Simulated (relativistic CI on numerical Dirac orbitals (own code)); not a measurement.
# Cm11+: q coefficients and field-shift factors

Method of calculation: Dirac-Coulomb-Breit CI, separate exchange-only KLI orbitals for each configuration, derivatives by finite differences, unscaled Slater integrals, QED left out (own radial code, finite nucleus).

Configuration list (outside the closed core [Xe] 4f14 5d10): 5f3.6s2.6p2, 5f2.6s.6p4, 5f.6s2.6p3.7s. The list is cut by size and lacks configurations that can hold low levels.

With x = (α/α₀)² − 1 an excitation energy changes as ω = ω₀ + qx; K = 2q/ω₀ is the relative enhancement. Terms are leading LS components, so labels can repeat. The field-shift factor is F = δν/δ⟨r²⟩ for the transition from the lowest level.

Lowest level 5f3.6s2.6p2 4I°_9/2.

| Level | ω₀ (cm⁻¹) | q (cm⁻¹) | F (GHz/fm²) |
| --- | --- | --- | --- |
| 5f3.6s2.6p2 4I°_11/2 | 13842.3 | 11920 | 2.95 |
| 5f3.6s2.6p2 4F°_3/2 | 17233.0 | 702.2 | 0.9 |
| 5f3.6s2.6p2 4I°_13/2 | 24880.0 | 17350 | 5.02 |
| 5f3.6s2.6p2 4G°_5/2 | 25191.6 | 4801 | 1.54 |
| 5f3.6s2.6p2 2G°_9/2 | 25635.2 | 9447 | 3.7 |
| 5f3.6s2.6p2 4G°_5/2 | 29887.7 | 11340 | 3.05 |
| 5f3.6s2.6p2 6P°_3/2 | 30358.4 | 11530 | 4 |
| 5f3.6s2.6p2 2G°_7/2 | 31285.6 | 11790 | 4.16 |
| 5f3.6s2.6p2 4I°_15/2 | 33613.6 | 19110 | 6.16 |
| 5f3.6s2.6p2 4G°_7/2 | 35918.7 | 14420 | 3.73 |
| 5f3.6s2.6p2 2K°_13/2 | 41608.2 | 17370 | 6.23 |
| 5f3.6s2.6p2 4F°_9/2 | 41942.9 | 20540 | 6.27 |
| 5f3.6s2.6p2 4G°_11/2 | 42648.2 | 16890 | 6.02 |
| 5f3.6s2.6p2 4F°_3/2 | 43574.2 | 14390 | 4.18 |
| 5f3.6s2.6p2 4D°_1/2 | 43679.8 | 12580 | 3.88 |
| 5f3.6s2.6p2 4D°_5/2 | 45609.0 | 10870 | 3.37 |
| 5f3.6s2.6p2 4G°_9/2 | 47117.3 | 21930 | 6.27 |
| 5f3.6s2.6p2 2G°_7/2 | 47601.8 | 22930 | 7.37 |
| 5f3.6s2.6p2 2L°_15/2 | 48775.3 | 20560 | 6.91 |
| 5f3.6s2.6p2 2H°_11/2 | 52071.7 | 18020 | 7.08 |
| 5f3.6s2.6p2 2D°_3/2 | 52383.3 | 19940 | 6.79 |
| 5f3.6s2.6p2 2D°_5/2 | 56099.2 | 22810 | 8.04 |
| 5f3.6s2.6p2 4G°_11/2 | 58456.0 | 25840 | 8.13 |

At this charge energies of transitions that change n are usually good to better than 1 %, and those within a shell (Δn = 0) to a few per cent. Terms inside the open d or f shell come out 10 to 20 % too wide with unscaled integrals. Levels and lines within the n = 5 or 6 shells can be off by up to 10 % or somewhat more, and those that change n by about 2 %, since core polarisation is missing.

Which transition from the lowest level has the largest |K|?

5f3.6s2.6p2 4I°_11/2 at 13842.3 cm⁻¹, K = 1.72.
